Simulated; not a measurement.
Results of a calculation; reference values are marked as such.
Excited configurations of the berkelium ion Bk3+: one electron is placed in a higher orbital outside [Rn] 5f7. The ground configuration is [Rn] 5f8. Level of theory: scalar-relativistic Kohn-Sham, PBE, spin-polarised, spherical densities, point nucleus; open shells are filled with parallel spins first (spin-orbit coupling, left out, can overturn this in heavy ions) (a radial shooting solver on a logarithmic mesh with Libxc functionals). Excitation = E - E(ground); binding = E(ion) - E, where the ion is the core of charge +4; n* = 4/sqrt(2 binding) in atomic units, and the quantum defect is n - n*.

| outer orbital | excitation (eV) | binding (eV) | n* | quantum defect | eigenvalue (eV) | <r> (bohr) |
|---|---|---|---|---|---|---|
| 6d | 6.853 | 30.330 | 2.679 | 3.321 | -25.611 | 2.270 |
| 7s | 7.457 | 29.725 | 2.706 | 4.294 | -26.207 | 2.930 |
| 7p | 14.839 | 22.344 | 3.121 | 3.879 | -19.660 | 3.632 |
| 7d | 21.970 | 15.212 | 3.783 | 3.217 | -13.438 | 4.924 |
| 7f | 27.892 | 9.290 | 4.841 | 2.159 | -8.121 | 7.601 |

Estimate the row for 6f.

Answer. excitation (eV) 23.127; binding (eV) 14.055; n* 3.936; quantum defect 2.064; eigenvalue (eV) -11.855; <r> (bohr) 4.399. The Delta-SCF ionisation energy is 37.182 eV (NIST Atomic Spectra Database: 36.0 eV, semi-empirical). Self-interaction in the functional shifts the binding energies and quantum defects, so they are the method's values and not measured ones. Open shells are spherical and high-spin; term and fine-structure splittings are not resolved. Spin-orbit splitting is averaged out at the scalar-relativistic level.

Timing: 8 timed runs behind this took 0.42 to 0.6 s of wall time each (median 0.54 s), on one thread (processor not recorded).
